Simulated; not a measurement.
Sr II, 37 electrons, occupied as [Kr] 5s1. Method: Dirac Kohn-Sham, PBE, spin-unpolarised, spherical densities, finite nucleus; Fermi nuclear charge, rms radius 4.224 fm; computed with a radial shooting solver on a logarithmic mesh with Libxc functionals.

Normalised radial functions P(r) = r R(r) (large component), r in bohr:

```
   r/bohr * 3d3/2, o 3d5/2 (the largest magnitude, 1.42, reaches the edge; | marks zero, & curves that meet)
 0.003635 &
 0.004887 &
 0.006518 &
 0.008693 &
  0.01169 &
  0.01559 &
  0.02079 &
  0.02795 |&
  0.03728 |&
  0.04973 |  &
  0.06686 |    o*
  0.08917 |         &
   0.1189 |                 &
   0.1599 |                           o*
   0.2133 |                                       o*
   0.2844 |                                                  &
   0.3824 |                                                      &
   0.5101 |                                                 &
   0.6858 |                                   *o
   0.9146 |                    &
     1.22 |        *o
     1.64 |  &
    2.188 |&
    2.918 &
    3.923 &
    5.232 &
    6.978 &
    9.382 &
    12.51 &
```

3d3/2: eigenvalue -135.44 eV, 0 radial nodes, <r> = 0.496 bohr, 90 % of the charge inside 0.804 bohr. 3d5/2: eigenvalue -133.61 eV, 0 radial nodes, <r> = 0.500 bohr, 90 % of the charge inside 0.810 bohr.

Timing: the calculation behind this took 0.13 s (wall time) on one thread of Arm Neoverse N1. The host was shared with other jobs.
